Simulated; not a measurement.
Four-centre ligand exchange

Start structure (CH₇BO₂, singlet), relaxed at PBE0-D4/def2-TZVP:

```
11
angstrom
B 1.2545 0.3797 -1.0390
H 1.8500 -0.6381 -1.2502
O 0.2282 0.7070 -1.8578
O 1.5806 1.2129 -0.0094
H -0.8085 -1.5815 0.5563
C -1.4086 -0.8183 1.0515
H -0.1905 1.5360 -1.6047
H 2.3207 0.8965 0.5109
H -2.1658 -0.4544 0.3577
H -0.7676 0.0085 1.3567
H -1.8928 -1.2482 1.9280
```

The step: BH₃O₂ ([OH][BH][OH]) + CH₄ → CH₅BO₂ ([CH3][B]([OH])[OH]) + H₂; bonds formed: B1–C6, H2–H5; bonds broken: B1–H2, H5–C6. Program: an electronic-structure code. Basis: def2-TZVPP and def2-QZVPP. Cores are frozen in the correlated methods. Extrapolation: Hartree–Fock as exp(−7.88 √X), correlation as X^−2.97. Energies below are by CCSD(T) at an estimated basis limit (MP2 extrapolated from triple and quadruple zeta, plus CCSD(T) − MP2 in triple zeta).

What are the electronic barrier and the energy of the step, from the start structure to the end structure? (To be estimated.)

Computed: Barrier 2.732 eV; step energy 0.229 eV (uphill); reverse barrier, their difference, 2.503 eV. Barrier and step energy count from the start structure, the reverse barrier from the end structure.

The saddle point: One imaginary mode of 1268i cm⁻¹.
```
 pair  start (Å)  saddle (Å)  end (Å)
B1–C6       3.59        1.78     1.57
H2–H5       3.35        1.06     0.75
B1–H2       1.20        1.34     4.21
H5–C6       1.09        1.44     3.62
```

Zero-point energy (harmonic, PBE0-D4): ZPE is 2.398 eV at the start and 2.357 eV at the saddle, so the barrier goes from 2.732 to 2.691 eV.

The T1 diagnostic stays at or below 0.012. The start structure is not quite a true minimum (one mode of 38i cm⁻¹).

Labels in which every atom is bracketed show which atoms are joined, not bond orders.

For scale, one of the runs: CCSD(T)/def2-TZVPP, 222 basis functions, launched by `dft run in.yaml --threads 4 --pin off --events-out ev --progress --plain --max-ram 9574MiB`. Hardware: 4 CPU threads of an Arm Neoverse V1, shared host. Wall time 72 s; peak host memory 3.8 GiB.
